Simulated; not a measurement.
System: SnHSCl, charge 0, singlet. SnHSCl (SMILES [Cl][Sn][SH]).
B3LYP-D3(BJ)/def2-TZVP minimum from the program:
```xyz
4

Sn     0.0505     0.0807     0.6485
Cl     1.3450     0.9774    -1.1564
S     -1.4517    -1.1859    -0.8116
H     -2.1636    -1.6765     0.2205
```

Total energies in def2-SVP, 18 correlated electrons, 19 frozen orbitals. Radicals and triplets start from unrestricted determinants; spin-orbit coupling is neglected. Correlated methods leave the cores frozen (noble-gas shells, and filled d and f shells in the p block). Past Kr the def2 sets carry scalar-relativistic core potentials. Spin-orbit terms, left out, reach several kcal/mol for Br and I, and more for heavier atoms.

```json
[
 {"method": "HF", "program": "unnamed code", "energy (Eh)": "-1070.78113", "minus CCSDT(Q) (mEh)": "373.71"},
 {"method": "MP2", "program": "unnamed code", "energy (Eh)": "-1071.10543", "minus CCSDT(Q) (mEh)": "49.41"},
 {"method": "CCSD", "program": "unnamed code", "energy (Eh)": "-1071.14222", "minus CCSDT(Q) (mEh)": "12.62"},
 {"method": "CCSD(T)", "program": "unnamed code", "energy (Eh)": "-1071.15276", "minus CCSDT(Q) (mEh)": "2.08"},
 {"method": "CCSDT(Q)", "program": "unnamed code", "energy (Eh)": "-1071.15484", "minus CCSDT(Q) (mEh)": "0.00"}
]
```

Rough core times of the program's runs on a shared machine: CCSD(T) under 20 s, CCSDT(Q) 70 s.
